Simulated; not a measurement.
Reactions of CHClInNO (`O=C=[N][InH][Cl]`).

Isolated molecules relaxed with PBE0-D4/def2-TZVP; ΔE leaves out vibrations. CBS: MP2 limit from def2 TZ/QZ plus the TZ coupled-cluster correction, frozen cores. This one scheme is used for every species, atoms too. DFT in def2-TZVPP. Open shells (•) are unrestricted, without spin–orbit coupling. Spin–orbit coupling would lower the free atoms: a little for C, Cl, O; strongly for In. Elements past krypton have def2 core potentials. Bonds to In, Se are less sure, by a few kJ/mol each and by 10 to 20 or more in all where they break to atoms, as the def2 sets lack core-valence functions. Scalar relativity is left out up to krypton. One conformer a species, not always the lowest.

```csv
reaction,ωB97X-V (kcal/mol),CCSD(T)/CBS(def2) (kcal/mol)
`O=C=[N][InH][Cl]` + H–F → `[F][InH][Cl]` + `N=C=O`,-0.4,2.7
`O=C=[N][InH][Cl]` + `CC(C)N` → `CC(C)[NH][InH][Cl]` + `N=C=O`,11.9,10.6
`O=C=[N][InH][Cl]` → C• + Cl• + H• + In• + N• + O•,542.7,536.8
`O=C=[N][InH][Cl]` + H₂Se → `[Cl][InH][SeH]` + `N=C=O`,-10.6,-11.1
`O=C=[N][InH][Cl]` + CH₃OH → `C[O][InH][Cl]` + `N=C=O`,8.4,8.6
`O=C=[N][InH][Cl]` + H₂ → `O=C=[N][InH2]` + HCl,22.8,24.0
`O=C=[N][InH][Cl]` + H₂ → `[Cl][InH2]` + `N=C=O`,10.1,12.6
`O=C=[N][InH][Cl]` → `[Cl][InH]`• + `[N]=C=O`•,91.9,94.7
`O=C=[N][InH][Cl]` + `C[SeH]` → `C[Se][InH][Cl]` + `N=C=O`,-10.3,-11.5
```

Largest T1 diagnostic: 0.026, for `[N]=C=O`•, so its coupled-cluster energy is less sure.

Wall times of runs on species here (2 to 15 atoms): PBE0-D4/def2-TZVPP single point (18 runs), 0.05 to 12 s each on 2 to 4 threads, plus one NVIDIA H100 GPU for one of the runs; PBE0-D4/def2-TZVP vibrational analysis (17 runs), 0.15 s to 2.7 min each on 2 to 4 threads. They ran on various AMD EPYC, Arm Neoverse and Intel Xeon processors (where recorded). Some hosts and some GPUs were shared, and the program was a development build.
